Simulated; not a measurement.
Input (CCSD(T)/cc-pwCVTZ):
A basis named .json is the Basis Set Exchange file of that set.

Input:
```yaml
crystal:
  periodic: [false, false, false]
  atoms:
    - {symbol: C, position_ang: [-1.70031984, 0.25222411, 0.24847384]}
    - {symbol: C, position_ang: [-1.26453226, -1.17680882, -0.18531255]}
    - {symbol: C, position_ang: [0.25015884, -1.09699699, -0.46726680]}
    - {symbol: C, position_ang: [0.68531337, 0.10004948, 0.36856753]}
    - {symbol: C, position_ang: [-0.42908947, 1.12353790, 0.19270109]}
    - {symbol: N, position_ang: [2.03423213, 0.64656321, -0.08306644]}
    - {symbol: H, position_ang: [-2.10054526, 0.23730666, 1.26112083]}
    - {symbol: H, position_ang: [-2.47745279, 0.66087832, -0.39310513]}
    - {symbol: H, position_ang: [-1.46169412, -1.89339598, 0.61046323]}
    - {symbol: H, position_ang: [-1.80237993, -1.52407396, -1.06435519]}
    - {symbol: H, position_ang: [0.42626519, -0.88036808, -1.52628624]}
    - {symbol: H, position_ang: [0.78363201, -2.01477705, -0.22083538]}
    - {symbol: H, position_ang: [0.82389671, -0.16868510, 1.41653058]}
    - {symbol: H, position_ang: [-0.41478802, 1.91413178, 0.94267504]}
    - {symbol: H, position_ang: [-0.33562716, 1.59288014, -0.79245575]}
    - {symbol: H, position_ang: [2.30759677, 1.46760651, 0.46213993]}
    - {symbol: H, position_ang: [2.77284886, -0.05485807, 0.00940482]}
    - {symbol: H, position_ang: [1.98943911, 0.92537806, -1.06681013]}
basis:
  gaussian:
    orbitals: cc-pwCVTZ.json
total_charge: 1
magnetization: {spin_polarized: false}
correlation: {method: ccsd_t, electrons: outside_noble_gas}
```

Output:

```
Functional definition: HF
integrals: 7.53 GiB planned
2425 factors; integrals over basis functions are off by at most 1.2e-3 eV
3.02 GiB of device memory are held for the factors and their scratch space
mean field: 3.09 GiB planned
mean field evaluation 1: about -6812.4342 eV, gradient 5.6e1 eV
mean field evaluation 2: about -6812.9988 eV, gradient 5.5e1 eV
mean field evaluation 4: about -6820.5391 eV, gradient 5.4e0 eV
mean field evaluation 8: about -6820.6401 eV, gradient 3.6e-1 eV
mean field evaluation 16: about -6812.4325 eV, gradient 5.6e1 eV
mean field -6820.64051297 eV, -250.6539156556 hartree, gradient 1.5e-6 eV, S^2 0.000000; 0 other end points of the search recorded, 0 dependent functions left out
6 core orbitals not correlated
reference -6820.64051297 eV, -250.6539156556 hartree; 18, 18 occupied and 402, 402 virtual orbitals, 2425 factors
second order -29.45434258 eV of doubles, -0.00000000 eV of singles
coupled cluster: 50.73 GiB planned
cycle   1  -30.15514353 eV  change   -7.0e-1 eV  update   9.8e-2
cycle   2  -30.84918049 eV  change   -6.9e-1 eV  update   2.7e-2
cycle   3  -30.94672307 eV  change   -9.8e-2 eV  update   1.0e-2
cycle   4  -30.94363580 eV  change    3.1e-3 eV  update   2.3e-3
cycle   5  -30.94507301 eV  change   -1.4e-3 eV  update   7.9e-4
cycle   6  -30.94534693 eV  change   -2.7e-4 eV  update   1.8e-4
cycle   7  -30.94528148 eV  change    6.5e-5 eV  update   5.7e-5
cycle   8  -30.94527702 eV  change    4.5e-6 eV  update   1.6e-5
perturbative correction -1.26129930 eV, -0.0463518942 hartree
Total energy: -6852.84708929 eV, -251.8374855049 hartree
```

It need not be the lowest isomer of its formula.
